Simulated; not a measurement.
`NC(N)(O)O` + SiH₄ → `NC(N)(O)[SiH3]` + H₂O  (formal exchange of groups at a C–O bond)

Isolated molecules relaxed with PBE0-D4/def2-TZVP; ΔE leaves out vibrations. CCSD(T)/CBS adds triple-zeta CCSD(T) − MP2 to the extrapolated MP2 energy (def2 sets, frozen cores). This one scheme is used for every species. DFT in def2-TZVPP. Each species was taken in one conformer, which may not be the lowest.

`NC(N)(O)O`:

```xyz
11

N    -0.096   -0.939   -0.892
C     0.230    0.137    0.007
N    -0.914    0.335    0.860
O     0.606    1.243   -0.761
O     1.345   -0.075    0.823
H     0.747   -1.226   -1.375
H    -0.452   -1.732   -0.372
H    -0.791    1.199    1.374
H    -1.755    0.411    0.302
H     0.052    1.222   -1.547
H     1.029   -0.575    1.581
```

SiH₄:

Cartesian coordinates in Å:
```
Si 0.000 0.000 0.000
H 0.567 -0.458 1.293
H -1.211 -0.798 -0.319
H 1.009 -0.180 -1.074
H -0.366 1.435 0.100
```

`NC(N)(O)[SiH3]`:

```xyz
13

N     1.333   -0.452   -0.689
C    -0.037   -0.281   -0.314
N    -0.483   -1.555    0.195
O    -0.935   -0.030   -1.399
Si   -0.183    1.132    0.984
H     1.406   -1.204   -1.368
H     1.739    0.392   -1.071
H     0.075   -1.838    0.989
H    -1.460   -1.524    0.453
H    -0.748    0.845   -1.750
H     0.268    2.436    0.409
H     0.636    0.823    2.185
H    -1.611    1.253    1.375
```

H₂O:

Cartesian coordinates in Å:
```
O -0.014 0.284 -0.266
H -0.544 -0.516 -0.236
H 0.558 0.232 0.503
```

```csv
level,ΔE (kJ/mol)
r2SCAN-D4,17.1
PBE0-D4,13.8
ωB97M-V,18.4
B2PLYP,17.7
MP2/def2-TZVPP,11.4
MP2/def2-QZVPP,5.1
HF/CBS(def2),41.8
CCSD/CBS(def2),11.4
```

(1) What does CCSD(T)/CBS give? (An estimate is asked.)

Largest T1 diagnostic among the species: 0.012.

Results:

(1) The calculation gave: +8.3 kJ/mol. The listed levels differ from it by 8.8, 5.5, 10.1, 9.4, 3.1, -3.2, 33.5, 3.1 kJ/mol.

From PBE to PBE0 (25 % exact exchange), in def2-TZVPP and without D4, ΔE moves by +7.2 kJ/mol. In def2-TZVPP, CCSD(T) changes the Hartree–Fock value by −25.8 kJ/mol (the triples alone add −3.1 kJ/mol) and MP2 changes it by −32.5 kJ/mol. The D4 term adds −8.2 kJ/mol with B3LYP and −4.6 kJ/mol with PBE0; it sums over pairs of atoms, weighted by their polarisabilities, and B3LYP, whose exchange is more repulsive, gets the larger term.

B3LYP here is the variant with VWN-RPA as its local correlation; programs differ in this.

CCSD(T)/CBS has its own doubt, a few kJ/mol and more with outer-core shells, so smaller differences from it don't rank the levels.

Wall-clock times of runs on species here (3 to 13 atoms): PBE0-D4/def2-TZVPP single point (4 runs), 0.2 to 3.5 s each; r2SCAN-D4/def2-TZVPP single point (4 runs), 0.45 to 5.5 s each; wB97M-V/def2-TZVPP single point (4 runs), 0.55 to 13 s each; PBE0-D4/def2-TZVP relaxation (4 runs), 0.8 to 32 s each; PBE0-D4/def2-TZVP vibrational analysis (3 runs), 0.8 to 99 s each; CCSD(T)/def2-TZVPP single point (4 runs), 0.3 s to 3.9 min each. They ran on 2 to 4 threads of Arm Neoverse V1 or Arm Neoverse V2 (where recorded). Some hosts were shared with other jobs. The program was a development build.
